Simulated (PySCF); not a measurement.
C7H13N2P.
Geometry (GFN2-xTB, Å), atoms numbered from 1 in this order:
```xyz
23
C7H13N2P angstrom
C     -3.2927    0.1227    1.0895
C     -2.5363    1.0012    0.0932
N     -1.3561    0.3379   -0.3984
C     -1.3485   -0.4663   -1.4761
P      0.1657   -1.2167   -1.7847
C      0.8087   -0.3984   -0.3385
N      2.0922   -0.5920    0.1497
C      2.6001    0.3999    1.0679
C      3.0555   -1.0951   -0.7986
C     -0.1569    0.3827    0.2462
H     -3.5994   -0.8058    0.6132
H     -4.1769    0.6408    1.4514
H     -2.6565   -0.1205    1.9376
H     -3.1815    1.2390   -0.7575
H     -2.2371    1.9375    0.5738
H     -2.2457   -0.5769   -2.0598
H      2.6529    1.4038    0.6231
H      1.9608    0.4420    1.9492
H      3.5995    0.1070    1.3863
H      3.9550   -1.4050   -0.2667
H      3.3293   -0.3511   -1.5599
H      2.6302   -1.9632   -1.3034
H     -0.0670    1.0035    1.1183
```

NICS is the negative of the GIAO shielding at a point without a nucleus: at the ring centre (0) and 1 Å above and below it (1); zz is the component along the ring normal. Level: GIAO PBE0/pcSseg-1 (PySCF, non-relativistic, gas phase) on the GFN2-xTB geometry, one conformer.

Ring bond lengths (Å), with Mayer bond orders in brackets: N3–C4 1.345 (1.23), C4–P5 1.718 (1.40), P5–C6 1.782 (1.19), C6–C10 1.373 (1.44), C10–N3 1.362 (1.06).

Problem. Give the NICS values of each ring in ppm.

Solution. 
```csv
ring,type,NICS(0),"NICS(1), two faces","NICS(1)zz, two faces",rms pucker (Å),"centre to ring atoms, mean (Å)"
N3–C4–P5–C6–C10,5-membered ring with N and P; formal bonds all aromatic,-12.6,-9.8 / -10.7,-23.4 / -25.4,0.00,1.28
```

Problem. What can be read from them?

Solution. 
- N3–C4–P5–C6–C10: mean NICS(1)zz -24.4 ppm, shielded.

Problem. What does the geometric index give? Use HOMA with the parameters of Krygowski (1993).

Solution. 
- N3–C4–P5–C6–C10: HOMA 0.79; the largest term is that of P5–C6, α(R − Ropt)² = 0.83.

Problem. What is the mean of the two in-plane components of NICS at the first NICS(1) probe listed for ring N3–C4–P5–C6–C10, 1 Å off the ring?

Solution. The isotropic value is a third of the trace: (3 × -9.8 − (-23.4))/2 = -3.0 ppm.

Problem. List the ring angles and the Hirshfeld charges of the ring atoms.

Solution. 
- N3–C4–P5–C6–C10: N3 113.2° (+0.002 e), C4 114.2° (-0.089 e), P5 88.4° (-0.032 e), C6 110.7° (-0.039 e), C10 113.5° (-0.064 e); sum 540.0° against 540° for a flat convex ring.

Problem. What are the shieldings of the ring atoms and their hydrogens in the same run (means over atoms taken as equivalent)?

Solution. 
| atoms | environment | σ isotropic (ppm) |
| --- | --- | --- |
| N3 | pyrrole-type nitrogen | 62.4 |
| C4 | aromatic CH next to a ring nitrogen | 35.4 |
| P5 | phosphorus bonded to 2 C | 237.1 |
| C6 | aromatic carbon bearing nitrogen | 14.6 |
| C10 | aromatic CH next to a ring nitrogen | 74.8 |
| H16 | aromatic hydrogen | 24.16 |
| H23 | aromatic hydrogen | 25.17 |

Run time: the PBE0/pcSseg-1 NMR shielding run behind this (23 atoms in its input) took 61 s of wall time on one thread of Arm Neoverse V1, with a peak memory of 1.1 GiB. The host was shared with other jobs, which can slow a run.
